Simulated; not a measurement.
Results of a calculation; reference values are marked as such.
Species: Cm V. Configuration: [Rn] 5f5.75 7s0.25 (fractional occupations, a model configuration).

Level of theory: Dirac Kohn-Sham, BLYP, spin-unpolarised, spherical densities, point nucleus; open shells fill j = l - 1/2 first (a radial shooting solver on a logarithmic mesh with Libxc functionals).

Energy parts (eV):
part                       energy
total                  -853485.79
kinetic                1075015.69
electron-nucleus      -2226354.93
Hartree                 311964.11
exchange-correlation    -14110.66

Orbitals (lengths in bohr, moments of r in powers of bohr; r(max) is where P^2 peaks; r(90%) holds 90 % of the orbital's charge):
orbital  occ.  eigenvalue (eV)  r(90%)   <1/r>    r(max)  small-component weight
1s1/2       2        -128694.8  0.0238   133.4  0.007484                1.41e-01
2s1/2       2        -24466.49  0.0839   34.02   0.04538                3.36e-02
2p1/2       2        -23616.09  0.0724   33.86   0.03200                3.37e-02
2p3/2       4        -18870.43  0.0868   23.94   0.04148                2.79e-02
3s1/2       2        -6293.703   0.204   12.30    0.1284                1.16e-02
3p1/2       2        -5908.971   0.196   12.18    0.1186                1.15e-02
3p3/2       4        -4803.138   0.223   9.546    0.1373                9.84e-03
3d3/2       4        -4207.944   0.199   9.451    0.1052                9.74e-03
3d5/2       6        -3989.458   0.206   8.946    0.1101                9.33e-03
4s1/2       2        -1676.892   0.427   5.272    0.2852                4.28e-03
4p1/2       2        -1501.770   0.429   5.153    0.2809                4.17e-03
4p3/2       4        -1207.214   0.482   4.251    0.3167                3.52e-03
4d3/2       4        -932.7998   0.486   4.075    0.3038                3.30e-03
4d5/2       6        -879.5112   0.502   3.898    0.3139                3.15e-03
4f5/2       6        -518.1887   0.501   3.647    0.2642                2.81e-03
4f7/2       8        -503.7996   0.509   3.581    0.2685                2.75e-03
5s1/2       2        -414.5898   0.865   2.371    0.5858                1.44e-03
5p1/2       2        -344.4527   0.902   2.257    0.6003                1.34e-03
5p3/2       4        -270.8712    1.01   1.917    0.6728                1.10e-03
5d3/2       4        -168.7087    1.14   1.701    0.7184                8.99e-04
5d5/2       6        -157.6818    1.18   1.632    0.7414                8.48e-04
5f5/2    5.75         -47.6942    1.77   1.158    0.8999                4.57e-04
5f7/2       0         -46.1526    1.81   1.132    0.9166                4.39e-04
6s1/2       2         -95.4394    1.87   1.018     1.224                3.70e-04
6p1/2       2         -73.9606    2.07  0.9150     1.321                3.05e-04
6p3/2       4         -60.7456    2.37  0.7793     1.505                2.35e-04
6d3/2       0         -35.6306    3.15  0.5857     1.893                1.35e-04
6d5/2       0         -34.3640    3.26  0.5638     1.964                1.27e-04
6f5/2       0         -16.5496    5.57  0.3245     3.484                4.89e-05
6f7/2       0         -16.4274    5.62  0.3224     3.524                4.89e-05
7s1/2    0.25         -33.1346    4.01  0.4478     2.701                8.89e-05
7p1/2       0         -27.2829    4.50  0.3981     3.040                7.30e-05
7p3/2       0         -24.4488    4.95  0.3597     3.390                6.33e-05

The highest occupied level is 7s1/2 at -33.135 eV. The configuration is held as typed, so some empty levels lie below it. The density falls to 0.001 e/bohr^3 at r = 3.49 bohr.

The run behind this took 0.35 s of wall time on one thread (processor not recorded).
